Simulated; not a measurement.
Counterpoise correction, worked out

The pair of Cu⁺ (SMILES [Cu+], atom 1) and CH2F2 (SMILES FCF, atoms 2–6), both closed shells, in one local arrangement (a lower one may exist), relaxed at PBE0-D4/def2-TZVP:

```
6
angstrom
Cu -0.1761 0.4595 -2.1880
F -0.7691 0.8148 -0.0661
C 0.0438 -0.1144 0.5454
F 0.7206 -0.6916 -0.5080
H 0.7555 0.4001 1.1881
H -0.5747 -0.8684 1.0286
```

Computed with an electronic-structure code (basis: def2-TZVPPD); correlated methods freeze the cores. The 3s and 3p shells of Cu and Zn are frozen; filled d shells are correlated.

CCSD(T) total energies in eV:

| system | geometry | basis functions | energy |
| --- | --- | --- | --- |
| pair | pair | all | -51098.88773 |
| Cu⁺ | as in the pair | all (partner as ghosts) | -44602.01323 |
| CH2F2 | as in the pair | all (partner as ghosts) | -6495.77209 |
| Cu⁺ | as in the pair | its own | -44601.95759 |
| CH2F2 | as in the pair | its own | -6495.75273 |
| Cu⁺ | free (PBE0-D4 minimum) | its own | -44601.95759 |
| CH2F2 | free (PBE0-D4 minimum) | its own | -6495.79745 |

(1) Work out the interaction energy with and without the counterpoise correction, the superposition error, and the binding energy from the relaxed fragments.

T1 diagnostic: at most 0.015.

## Answers

(1) Without correction: -51098.88773 − (-44601.95759) − (-6495.75273) = -1.17741 eV.
With correction (each fragment in the whole basis): -51098.88773 − (-44602.01323) − (-6495.77209) = -1.10241 eV = -25.42 kcal/mol.
The superposition error is the difference, 0.07500 eV, 6 % of the uncorrected value: each fragment borrows its partner's functions.
Deformation from the free shapes: 0.00000 eV for Cu⁺ and 0.04472 eV for CH2F2.
Binding energy from relaxed fragments: -1.10241 + 0.00000 + 0.04472 = -1.05769 eV = -24.39 kcal/mol (electronic, without zero-point energy; negative means bound). For comparison, the corrected interaction energy by CCSD(T) at an estimated basis limit (MP2 extrapolated from triple and quadruple zeta, plus CCSD(T) − MP2 in triple zeta) is -1.209 eV; triple zeta with the correction binds less.

For scale, one of the runs: CCSD(T)/def2-TZVPPD, 218 basis functions, launched by `dft run in.yaml --threads 4 --pin off --events-out ev --progress --plain --max-ram 9574MiB`. Hardware: 4 CPU threads of an Arm Neoverse V2, shared host. Wall time 95 s; peak host memory 3.4 GiB.
